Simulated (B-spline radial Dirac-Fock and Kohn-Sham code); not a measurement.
Hs⁺: non-radiative channels of the M2 vacancy

System: Hs⁺ in the configuration [Rn] 5f14 6d5 7s2 (predicted ground configuration).

Method: independent-particle rates on relativistic LDA orbitals of the hole state (multipoles up to L = 3, Coulomb Auger matrix elements, transition energies from Dirac-Fock). Computed with a radial B-spline solver. Kinetic energies are configuration averages from the vacuum level; the two-hole energies are estimated from single-hole states.

```csv
transition,kinetic energy (eV),width (meV),share (%)
M2-M4N1,137.6,821,4.8
M2-M4N2,371.5,882,5.2
M2-M3N5,692.7,327,1.9
M2-M5N2,743.6,990,5.8
M2-M3N6,1165.6,430,2.5
M2-M4N5,1436.4,692,4.0
M2-M4N6,1913.9,2560,15.0
M2-M4N7,1940.4,4100,23.9
M2-M4O6,2767.3,319,1.9
M2-M4O7,2771.7,530,3.1
```

Coster-Kronig rates are the weakest part of this model and often come out 1.5 to 2.5 times too large. The listed channels hold 68 % of the non-radiative rate. Summed by principal shells, of 17.1 eV in all: MMN 73.6 %, MMO 12.9 %, MNN 8.5 %, MNO 3.2 %, MMP 1.1 %, MNP 0.4 %.
